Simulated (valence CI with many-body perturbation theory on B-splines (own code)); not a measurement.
# Questions on Mt VII

Level of theory: configuration interaction combined with many-body perturbation theory (CI+MBPT): three valence electrons over a frozen Dirac-Fock core [Rn] 5f14, a basis of 9 s, 9 p, 10 d, 8 f, 5 g, 3 h, 1 i functions for each j, with the one-electron correlation potential Σ1 (screened to all orders), the two-electron term Σ2, the three-electron term Σ3, Breit, model QED; selected single and double excitations, second order for the rest, scaled by the run's own slope (own B-spline code, finite nucleus).

No measured levels were compared; by estimate terms of the open shell hold to 2 to 4 % of their energy, and close levels can change places; different configurations can be misplaced against each other by 1,000 to 8,000 cm⁻¹. Core correlation moves these levels by up to 18000 cm⁻¹, and in measured spectra 5 to 20 % of such shifts remained as error; rates that hang on mixing are uncertain with them. The start configuration was taken from a lighter ion of the sequence.

Levels are named by their leading jj configuration (3d3/2^4 stands for four electrons in 3d with j = 3/2), which in mixed levels can hold well under half, so a name can repeat and another be missing.

Rates and lifetimes use the calculated energies. Strong lines usually hold to 10 to 20 %, long lifetimes can be off by a factor of two.

(1) What is the ground level?

(2) Among levels below 244000 cm⁻¹, which E1 lines absorb most strongly from the ground level?

(3) How well does LS coupling describe the low levels?

(4) What is the ionisation energy?

(5) Name the longest-lived excited levels whose lifetime is computed, and their main decay.

(6) Where does the other parity begin?

Answers

(1) (6d3/2^3) J=3/2, composition 58 % 6d3 4F + 30 % 6d3 2D + 8 % 6d3 2P, g = 0.640.

(2) to (6d3/2^2 7p1/2) J=3/2 at 64.25 nm, f = 0.289; to (6d3/2^2 7p1/2) J=1/2 at 59.68 nm, f = 0.111; to (6d3/2^2 7p1/2) J=5/2 at 68.07 nm, f = 0.0864.

(3) Among the lowest 20 levels the leading LS term, summed over configurations, holds 60 % on average. For single configurations the figures are 59 % in LS and 86 % in jj coupling. Terms mix most in the J = 3/2 level at 23933 cm⁻¹, where the leading one holds 38 %.

(4) 80.841 eV.

(5) (6d3/2^2 6d5/2) J=9/2 at 27937 cm⁻¹ lives 22.4 s, mostly by M1 to (6d3/2^2 6d5/2) J=7/2; (6d3/2^2 6d5/2) J=7/2 at 26258 cm⁻¹ lives 119 ms, mostly by M1 to (6d3/2^2 6d5/2) J=5/2; (6d3/2^2 6d5/2) J=1/2 at 27324 cm⁻¹ lives 16.1 ms, mostly by M1 to (6d3/2^3) J=3/2.

(6) At (6d3/2^2 7p1/2) J=5/2, 146910 cm⁻¹.

Time and hardware: the calculation behind this took 2.9 min (wall time) on one thread of Intel Xeon at 2.3 GHz. The host was shared with other jobs.
